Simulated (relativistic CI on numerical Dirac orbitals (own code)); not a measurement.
**Electric-dipole lines of Ac54+**

Calculated at this level of theory: Dirac-Coulomb-Breit CI, KLI orbitals optimised for each configuration, model QED (radiative potential, 1s self-energy scaled to tabulated hydrogen-like ionisation energies), unscaled Slater integrals (own radial code, finite nucleus).

Configuration list (outside the closed core [Ar] 3d10): 4s²4p⁵, 4s4p⁶, 4s²4p⁴4d, 4s²4p⁴4f, 4s4p⁵4d, 4s4p⁵4f, 4s²4p³4d4f, 4p⁶4d, 4s4p⁴4d², 4p⁶4f, 4s4p⁴4f², 4p⁵4d4f, 4s²4p⁴5s, 4s²4p³4f5s, 4s²4p⁴5p, 4p⁶5s, 4s4p⁴4d5s, 4s²4p⁴5d, 4s4p⁵5s, 4s²4p⁴5f, 4s4p⁵5p, 4s²4p⁴5g, 4p⁵4f5s, 4s4p⁵5d, 4s4p⁵5f, 4s²4p⁴6s, 4s4p⁵5g, 4s²4p³4d², 4s²4p²4d³, 4s²4p²4d²4f, 4s4p³4d³, 4s4p³4d²4f, 4s²4p²4d²5s, 4p⁵4d², 4p⁴4d³, 4p⁴4d²4f, 4p⁴4d²5s, 4p⁵4d5s, 4p⁴4d4f5s, 4p⁴4d5s², 4s²4p³5s², 4s²4p²4d5s², 4s²4p²4f5s², 4s4p³4d5s², 4s4p³4f5s². Double excitations out of closed p, d and f shells are left out; levels of such configurations are missing from the list, as are those of other unlisted configurations, and high levels can miss mixing partners. These lack a partner that the ground configuration has and come out too high: 4s²4p⁴5p, 4s²4p⁴5d, 4s4p⁵5s, 4s²4p⁴5f, 4s4p⁵5p.

```csv
λ vac (Å),Lower,Upper,A (s⁻¹),E lower (eV),E upper (eV)
24.790,4s²4p³4d² ²G°7/2 [18],4s²4p²4d³ ²D5/2 [358],7.49e+12,423.111,923.246
24.989,4s²4p⁴4d ⁴D3/2 [2],4s²4p³4d² ⁴P°1/2 [100],7.91e+12,203.844,700.002
25.040,4s²4p⁴4d ²D3/2 [6],4s²4p³4d² ²D°3/2 [113],8.71e+12,221.565,716.708
25.062,4s²4p⁴4d ⁴D5/2 [3],4s²4p³4d² ⁴D°3/2 [101],6.31e+12,207.959,702.662
25.116,4s²4p⁴4d ²F7/2 [5],4s²4p³4d² ²D°5/2 [103],6.58e+12,210.282,703.925
25.161,4s²4p⁴4d ²F7/2 [5],4s²4p³4d² ²F°7/2 [102],7.57e+12,210.282,703.038
25.184,4s²4p⁴4d ⁴F9/2 [9],4s²4p³4d² ⁴D°7/2 [169],7.12e+12,258.529,750.834
25.277,4s²4p⁴4d ⁴D5/2 [3],4s²4p³4d² ²D°5/2 [99],3.24e+12,207.959,698.463
25.283,4s²4p⁴4d ²F7/2 [8],4s²4p³4d² ⁴P°5/2 [161],7.02e+12,257.108,747.487
25.363,4s²4p⁴4d ⁴F9/2 [9],4s²4p³4d² ⁴F°9/2 [160],3.65e+12,258.529,747.375
25.429,4s²4p⁴4d ²D5/2 [11],4s²4p³4d² ²D°5/2 [181],6.11e+12,275.748,763.315
25.433,4s²4p⁴4d ²P1/2 [10],4s²4p³4d² ²D°3/2 [168],6.01e+12,263.171,750.669
25.456,4s²4p⁴4d ²D5/2 [11],4s²4p³4d² ²F°7/2 [180],5.33e+12,275.748,762.801
25.481,4s²4p⁴4d ²F7/2 [8],4s²4p³4d² ⁴F°7/2 [156],4.72e+12,257.108,743.689
25.497,4s²4p⁵ ²P°3/2 [1],4s²4p⁴4d ²S1/2 [34],8.58e+12,0.000,486.269
25.499,4s²4p⁴4d ²F7/2 [8],4s²4p³4d² ²G°9/2 [155],4.10e+12,257.108,743.342
25.515,4s²4p⁴4d ⁴F9/2 [9],4s²4p³4d² ⁴G°11/2 [159],5.12e+12,258.529,744.452
25.565,4s²4p⁵ ²P°3/2 [1],4s²4p⁴4d ²P3/2 [33],5.49e+12,0.000,484.968
25.611,4s²4p⁵ ²P°3/2 [1],4s²4p⁴4d ²D5/2 [32],5.73e+12,0.000,484.101
25.915,4s²4p³4d² ²G°7/2 [18],4s²4p²4d³ ²G7/2 [337],4.74e+12,423.111,901.546
26.695,4s²4p⁴4d ⁴D5/2 [3],4s²4p³4d² ⁴H°7/2 [86],1.75e+12,207.959,672.397
38.728,4s²4p⁴4d ²G7/2 [23],4s²4p⁴4f ²H°9/2 [217],2.74e+12,462.326,782.463
38.776,4s²4p⁴4d ⁴F5/2 [22],4s²4p⁴4f ²G°7/2 [211],2.24e+12,460.980,780.722
39.246,4s²4p⁴4d ²F7/2 [5],4s²4p⁴4f ²G°9/2 [55],1.98e+12,210.282,526.199
40.370,4s²4p⁴4d ⁴D5/2 [3],4s²4p⁴4f ⁴F°7/2 [48],9.40e+11,207.959,515.077
43.157,4s²4p⁴4d ²F7/2 [8],4s²4p³4d² ⁴F°9/2 [62],7.60e+11,257.108,544.398
43.190,4s²4p⁵ ²P°3/2 [1],4s²4p⁴4d ²D5/2 [13],1.46e+12,0.000,287.067
43.858,4s²4p⁵ ²P°3/2 [1],4s²4p⁴4d ²P3/2 [12],1.02e+12,0.000,282.698
44.012,4s²4p⁴4d ⁴F9/2 [9],4s²4p⁴4f ⁴G°11/2 [60],9.72e+11,258.529,540.231
44.061,4s²4p⁴4d ²D5/2 [13],4s²4p³4d² ²F°7/2 [69],1.85e+12,287.067,568.457
```

Terms are leading LS components. Brackets give the number of a level in order of energy, since labels repeat. The list gives strong lines, with weight on those to low levels, without lines whose two gauges differ by over a factor of 2.5, among the lowest 400 of 9444 levels, so that lines to higher ones, which can be the strongest, are missing. Levels whose partners in the same complex of configurations lie outside the list can be far off, and so can their lines. Rates are taken at the computed energies, electric ones in the length gauge.

At this charge energies of transitions that change n are usually good to better than 1 %, and those within a shell (Δn = 0) to a few per cent.

LS names give the leading component of a level, which can be under half, so a name can repeat, a term be missing and a line seem to break the LS rules.

Run time: the calculation behind this took 13 s of wall time on one thread of Intel Xeon 6975P-C (Granite Rapids). The host was shared with other jobs, which can slow a run.
